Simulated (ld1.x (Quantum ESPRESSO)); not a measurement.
**Building the TM potential for Ac (PW91, scalar-relativistic).**

Input for ld1.x (Quantum ESPRESSO) 7.5:

```
&input
   title='Ac', zed=89., rel=1, dft='PW91', iswitch=3,
   config='[Rn] 5f1 6d0 7s2 7p0',
   nld=4, rlderiv=4.55, eminld=-2.0, emaxld=5.0, deld=0.02
 /
 &inputp
   pseudotype=2, tm=.true., lloc=0,
   nlcc=.true., rcore=0.90,
   file_pseudopw='Ac.UPF', file_wfcaegen='ae.wfc', file_wfcncgen='nc.wfc', file_beta='beta', file_chi='chi'
 /
4
7P  2  1   0.00   0.00  4.20  4.20  0.0
6D  3  2   0.00   0.00  1.00  1.00  0.0
5F  4  3   1.00   0.00  1.50  1.50  0.0
7S  1  0   2.00   0.00  3.25  3.25  0.0
 &test
   configts(1)='5f1 6d0 7s2 7p0'
 /
```

Command:

```bash
ld1.x < Ac.in > Ac.out
```

The program printed (shortened: banner, matrices, multipoles, cross overlaps and the repeated all-electron block are left out):

```
[... start of the log left out ...]
       (This warning will only be printed once per wavefunction)

     Computing logarithmic derivative in   4.56142
     Computing the partial wave expansion
       no projector for channel:   0
     R is outside the sphere for l=    1 j= 0.00
     R is outside the sphere for l=    2 j= 0.00
     R is outside the sphere for l=    3 j= 0.00

     ---------------------- Testing the pseudopotential ----------------------

     Ac
     scalar relativistic calculation

     atomic number is 89.00   valence charge is  3.00
     dft =PW91   lsd =0 sic =0 latt =0  beta=0.20 tr2=1.0E-14
     mesh =1289 r(mesh) = 100.62127 xmin = -7.00 dx = 0.01250

     n l     nl             e AE (Ry)        e PS (Ry)    De AE-PS (Ry)
     4 3     5F   1( 1.00)       -0.00484       -0.00011       -0.00473
     3 2     6D   1( 0.00)       -0.21310       -0.21310        0.00000
     1 0     7S   1( 2.00)       -0.34277       -0.00000       -0.34277  !
     2 1     7P   1( 0.00)       -0.13593       -0.17671        0.04078  !

     eps = 4.0E-02  iter =201

     Etot =  -51345.958063 Ry,  -25672.979031 Ha, -698597.348508 eV
     Etotps =   -62.717580 Ry,     -31.358790 Ha,    -853.316142 eV

     Ekin =       1.101425 Ry,       0.550712 Ha,      14.985645 eV
     Encl =      -1.442577 Ry,      -0.721288 Ha,     -19.627258 eV
     Ehrt =       0.923885 Ry,       0.461943 Ha,      12.570099 eV
     Ecxc =     -63.300313 Ry,     -31.650156 Ha,    -861.244628 eV
     (Ecc =     -61.869969 Ry,     -30.934985 Ha,    -841.783816 eV)

     ---------------------- End of pseudopotential test ----------------------
```

The run took about 3.5 s on one core of a shared server CPU.
